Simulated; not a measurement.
By single points with B3LYP-D3(BJ)/def2-SVP this is an excited spin state. This state lies 0.20 eV above the relaxed state of multiplicity 6.

B3LYP has the VWN-RPA correlation part, as in Gaussian. 

Cartesian coordinates (Å):
```xyz
45

Co     0.0280     0.0280    -0.0016
N      1.9403     0.1545     0.1159
C      2.7492    -0.9015     0.2972
C      4.1322    -0.7395     0.4416
C      4.6732     0.5558     0.4094
C      3.8174     1.6508     0.2377
C      2.4394     1.4201     0.0919
C      1.4039     2.4490    -0.0852
C      1.6254     3.8292    -0.2250
C      0.5251     4.6778    -0.3982
C     -0.7661     4.1279    -0.4379
C     -0.9190     2.7433    -0.2989
N      0.1419     1.9412    -0.1161
H      2.2341    -1.8753     0.3275
H      4.7719    -1.6223     0.5802
H      5.7558     0.7132     0.5240
H      4.2120     2.6760     0.2248
H      2.6477     4.2309    -0.2063
H      0.6754     5.7618    -0.5082
H     -1.6529     4.7618    -0.5779
H     -1.8890     2.2215    -0.3345
O     -1.8527     0.0095    -0.0210
C     -2.2751    -0.3357     1.1912
C     -3.6162    -0.6582     1.4914
C     -3.9688    -0.9640     2.8121
C     -2.9995    -0.9454     3.8427
C     -1.6652    -0.6231     3.5680
C     -1.2841    -0.3137     2.2411
O     -0.0612     0.0455     1.8902
H     -4.3519    -0.6728     0.6738
H     -5.0101    -1.2313     3.0485
H     -3.2959    -1.1967     4.8725
H     -0.8977    -0.6043     4.3557
O      0.0219    -1.8528     0.0167
C     -0.3201    -2.2769    -1.1958
C     -0.6334    -3.6200    -1.4970
C     -0.9362    -3.9739    -2.8180
C     -0.9236    -3.0039    -3.8480
C     -0.6104    -1.6677    -3.5725
C     -0.3042    -1.2851    -2.2452
O      0.0469    -0.0601    -1.8935
H     -0.6434    -4.3561    -0.6797
H     -1.1964    -5.0168    -3.0551
H     -1.1724    -3.3015    -4.8782
H     -0.5964    -0.8996    -4.3599
```
Charge 0, spin multiplicity 2.

Q: Estimate the charge on the central atom (Mulliken), dipole moment and total energy that B3LYP-D3(BJ)/def2-SVP // PBE-D3(BJ)/def2-SVP returns for this input.

A: 
* **charge on the central atom (Mulliken)**: 0.46 e
* **dipole moment**: 2.039 e·Å
* **total energy**: -2640.2987 Ha
